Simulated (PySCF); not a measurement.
Cl₂La (SMILES [Cl][La][Cl]), doublet, geometry from GFN2-xTB (such geometries of metal compounds can be far from the true shape) (the multiplicity is a formal guess) (core potentials on La); B3LYP/def2-SVP, IEF-PCM(methanol) run with PySCF.

Input for PySCF:
```python
from pyscf import gto, scf, dft, solvent

mol = gto.Mole()
mol.atom = '''
    La    0.355228    0.093916    0.429402
    Cl    0.865797    0.173545   -2.001172
    Cl   -2.056856   -0.488439    0.561413
'''
mol.basis = 'def2-svp'
mol.ecp = {'La': 'def2-svp'}
mol.charge = 0
mol.spin = 1
mol.verbose = 3
mol.build()

mf = dft.UKS(mol)
mf.xc = 'b3lyp'
mf = mf.PCM()
mf.with_solvent.method = 'IEF-PCM'
mf.with_solvent.eps = 32.613
mf.kernel()
mf.analyze()
```

### Question
Predict the main parts of the log of this PySCF run.

### Answer

```
WARN: PCM is an experimental feature. It is still in testing.
Features and APIs may be changed in the future.

converged SCF energy = -951.90229693722  <S^2> = 0.75066522  2S+1 = 2.0006651
**** MO energy ****
                             alpha | beta                alpha | beta
MO #1   energy= -101.457861854275  | -101.457899581143  occ= 1 | 1
MO #2   energy= -101.457849797071  | -101.457887525333  occ= 1 | 1
MO #3   energy= -9.41433053292864  | -9.41435393802127  occ= 1 | 1
MO #4   energy= -9.41432163544175  | -9.41434503985929  occ= 1 | 1
MO #5   energy= -7.17718537918718  | -7.17723182207028  occ= 1 | 1
MO #6   energy= -7.17716840014568  | -7.17721485304697  occ= 1 | 1
MO #7   energy= -7.17628590332388  | -7.17640483255736  occ= 1 | 1
MO #8   energy= -7.1762803588044   | -7.17639928370536  occ= 1 | 1
MO #9   energy= -7.17608977838895  | -7.17610909827733  occ= 1 | 1
MO #10  energy= -7.17607061258511  | -7.17608993888498  occ= 1 | 1
MO #11  energy= -1.50976927143763  | -1.50248046337515  occ= 1 | 1
MO #12  energy= -0.882310555402239 | -0.877604093334095 occ= 1 | 1
MO #13  energy= -0.87070698238114  | -0.86637659637505  occ= 1 | 1
MO #14  energy= -0.843616261536645 | -0.827246767726479 occ= 1 | 1
MO #15  energy= -0.747186140093837 | -0.746392140082814 occ= 1 | 1
MO #16  energy= -0.736743617273977 | -0.735442412841364 occ= 1 | 1
MO #17  energy= -0.326985984775187 | -0.326563740549288 occ= 1 | 1
MO #18  energy= -0.324001798771948 | -0.323513642947258 occ= 1 | 1
MO #19  energy= -0.312644120044617 | -0.312349366043573 occ= 1 | 1
MO #20  energy= -0.311286116824891 | -0.311104643805972 occ= 1 | 1
MO #21  energy= -0.308361018589172 | -0.308167555254155 occ= 1 | 1
MO #22  energy= -0.297421536715607 | -0.297434804518189 occ= 1 | 1
MO #23  energy= -0.114789884171962 | -0.0438177090190823 occ= 1 | 0
MO #24  energy= -0.030592434909664 | -0.0190936965400313 occ= 0 | 0
MO #25  energy= -0.0198725573968013 | -0.0140550294666346 occ= 0 | 0
MO #26  energy= -0.0138177774364259 | -0.0050658498293269 occ= 0 | 0
MO #27  energy= 0.00491349354093754 | 0.00615094912289269 occ= 0 | 0
MO #28  energy= 0.0059964721220688 | 0.0194473251783363 occ= 0 | 0
MO #29  energy= 0.0129248435864954 | 0.0205464084636803 occ= 0 | 0
MO #30  energy= 0.0249238930753632 | 0.0276477943192531 occ= 0 | 0
MO #31  energy= 0.0523075253284794 | 0.0524855117855445 occ= 0 | 0

WARN: Weak orthogonality for localized orbitals 6.6344888411417645e-09

WARN: Weak orthogonality for localized orbitals 6.6344888411417645e-09

Dipole moment(X, Y, Z, Debye):  5.30795,  1.40230,  6.41543
```
